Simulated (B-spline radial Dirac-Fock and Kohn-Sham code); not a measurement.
Calculated with a radial B-spline solver, using relaxed Dirac-Fock hole states (ΔSCF) with Breit and QED corrections and a finite nucleus. Free neutral atoms.

Q: Order these X-ray lines by photon energy, lowest first.
A. Am Lℓ
B. Er Lα2
C. Lu Lγ4
D. Gd Lβ1
E. Lu Lγ2
F. Yb Lη

A: D (6713.3 eV), B (6905.7 eV), F (7575.4 eV), E (10459.2 eV), C (10850.4 eV), A (12369.7 eV).
